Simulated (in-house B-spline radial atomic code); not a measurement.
**Ionising Np⁴⁺ with different functionals**

Computed with a radial B-spline atomic code at the basis-set limit: four-component Dirac-Coulomb Hamiltonian, Fermi nucleus of rms radius 5.74355 fm, spin-restricted, spherical fractional occupations for the functionals, and exact exchange of hybrids averaged over the configuration. The ionisation energy is the difference of two self-consistent energies, [Rn] 5f3 → [Rn] 5f2, without Breit or QED terms; ε is the level of the shell that loses the electron (mean over j). The electron is taken from both j subshells in proportion to 2j + 1, so the result is a j average, not the step between ground levels.

```
   method                    rung  ΔSCF (eV)  -ε(5f) (eV)
BHandHLYP           global hybrid          ?            ?
  LC-wPBE  range-separated hybrid      48.66        46.05
    HSE06  range-separated hybrid      48.59        42.78
CAM-B3LYP  range-separated hybrid          ?            ?
```

(1) What does CAM-B3LYP give?

(2) What does BHandHLYP give?

(3) Among the functionals, which spreads more, the ΔSCF values or the orbital energies?

(4) How do they compare with the NIST value?

Results:

(1) ΔSCF 48.54 eV, and -ε(5f) = 44.64 eV.

(2) ΔSCF 48.06 eV, and -ε(5f) = 45.03 eV.

(3) The orbital energies: ΔSCF values span about 0.60 eV and the orbital energies 3.27 eV; here energy differences depend much less on the functional than eigenvalues do.

(4) NIST lists 48 eV ± 1.9 (tabulated theory, ground level to ground level). Errors run from +0.06 to +0.66 eV; all lie within about twice that uncertainty, so the table can't rank the methods.

Time and hardware: 4 timed runs behind this took 4.1 to 19 s of wall time each, on one thread (processor not recorded).
